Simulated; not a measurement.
Rf, configuration [Rn] 5f14 6d2 7s2. Method: scalar-relativistic Kohn-Sham, PBE, spin-unpolarised, spherical densities, point nucleus; computed with a radial shooting solver on a logarithmic mesh with Libxc functionals.

Unscreened Slater integrals over Kohn-Sham orbitals (cm^-1). Empty in this configuration: 7p.

integral    value
F0(6d,6d)   70912
F2(6d,6d)   34829
F4(6d,6d)   22313
F0(6d,7s)   64322
G2(6d,7s)   27080
F0(6d,5f)   94175
F2(6d,5f)   23663
F4(6d,5f)   11306
G1(6d,5f)   10433
G3(6d,5f)  8077.7
G5(6d,5f)  6151.8
F0(6d,6p)   89375
F2(6d,6p)   37223
G1(6d,6p)   38201
G3(6d,6p)   23575
F0(6d,7p)   44319
F2(6d,7p)   16004
G1(6d,7p)   13191
G3(6d,7p)  8678.6
F0(7s,7s)   60571
F0(7s,5f)   77800
G3(7s,5f)  3295.2
F0(7s,6p)   75014
G1(7s,6p)  7763.1
F0(7s,7p)   43513
G1(7s,7p)   19994
F0(5f,5f)  212180
F2(5f,5f)  105600
F4(5f,5f)   69254
F6(5f,5f)   50993
F0(5f,6p)  156990
F2(5f,6p)   65428
G2(5f,6p)   38459
G4(5f,6p)   28931
F0(5f,7p)   48144
F2(5f,7p)  4812.6
G2(5f,7p)  1083.1
G4(5f,7p)  951.22
F0(6p,6p)  135410
F2(6p,6p)   73820
F0(6p,7p)   47296
F2(6p,7p)  8039.8
G0(6p,7p)  1212.6
G2(6p,7p)  1633.2
F0(7p,7p)   36220
F2(7p,7p)   18895

Derived for the open shells (J is the average intra-shell exchange parameter used in DFT+U). 6d: Racah B = F2/49 - 5 F4/441 = 457.8 cm^-1, C = 35 F4/441 = 1771 cm^-1, C/B = 3.87, F4/F2 = 0.641, J = (F2 + F4)/14 = 4082 cm^-1.

Cost: the calculation behind this took 0.41 s (wall time) on one thread (processor not recorded).
